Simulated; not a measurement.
Results at the PBE0-D4/def2-TZVP geometry: HOMO–LUMO gap (PBE0/def2-TZVPP) 6.84 eV; HOMO energy (PBE0/def2-TZVPP) -7.37 eV; size of the dipole moment (PBE/def2-TZVPP) 1.42 D.

Each molecule was computed in one conformer, which needn't be the lowest.

Which molecule gave them?
A. `C=NC(F)[SiH2]N`
B. `B[Si](C)(F)S`
C. `CO[SiH](O)S`
D. `B1OCO1`

A. The others give `B[Si](C)(F)S`: 6.87, -7.24, 2.96; `CO[SiH](O)S`: 8.12, -7.63, 2.05; `B1OCO1`: 9.69, -9.41, 1.10.

Wall times of runs on species here: PBE0-D4/def2-TZVP relaxation (4 runs), 13 s to 2.1 min each. They ran on 2 to 4 threads of AMD EPYC 7R13 or Arm Neoverse V1, plus one NVIDIA H100 GPU for one of the runs. Shared hosts and GPUs; development build.
